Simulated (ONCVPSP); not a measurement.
**Building the ONCV potential for Pr (Z = 59) (PBEsol, scalar-relativistic).**

Pr, optimised norm-conserving Vanderbilt (ONCV), made with ONCVPSP 4.0.1 (PBEsol, scalar-relativistic). Core [Kr] 4d10, reference 4f3 5s2 5p6 6s1 6p1. Waves: 5s+6s: rc 2.55 bohr, ncon 5, nbas 8, qcut 5.5 1/bohr, 2 projectors; 5p+6p: rc 2.75 bohr, ncon 4, nbas 7, qcut 5.7 1/bohr, 2 projectors; d scattering state at 0.45 Ha: rc 2.55 bohr, ncon 4, nbas 7, qcut 4.3 1/bohr, 3 projectors, debl 3.7 Ha; 4f: rc 1.55 bohr, ncon 3, nbas 7, qcut 10.2 1/bohr, 1 projector. Local part: polynomial inside 1.30 bohr (lpopt 5, dvloc0 6 Ha). Core correction: none.

In the d channel the program set the typed energies aside and used 0.050, 3.750, 7.450 Ha.

All-electron outer shells of the reference configuration (PBEsol, scalar-relativistic, ld1.x):

| shell | level (eV) | outermost node (bohr) | outermost maximum (bohr) |
| --- | --- | --- | --- |
| 4d | -111.54 | 0.30 | 0.64 |
| 5s | -40.24 | 0.74 | 1.35 |
| 5p | -22.66 | 0.79 | 1.53 |
| 6s | -4.11 | 1.81 | 3.80 |
| 4f | -2.42 | – | 0.69 |
| 6p | -1.78 | 2.17 | 5.07 |

Question: Does the generator finish with these settings?

Answer: Yes, a potential is produced and its reference levels are reproduced.

Question: Estimate the cutoffs (Ha) at which the residual kinetic energy of the hardest occupied pseudo-wave falls to 1 and 0.1 mHa per electron.

Answer: 45 Ha and 51 Ha.

Question: Does the potential have ghost states?

Answer: No bound ghost flagged; GHOST(+) flagged for s at 88.4 eV.

Question: Which valence shell sets the plane-wave cutoff?

Answer: 4f: 45 Ha for 1 mHa per electron, against 11 Ha for 5s.

Tests left out (the all-electron energies of this program are off by 10 to 40 meV for near-neutral 4f atoms).

The ONCVPSP run behind this took 6.8 s (wall time) on one thread (processor not recorded).
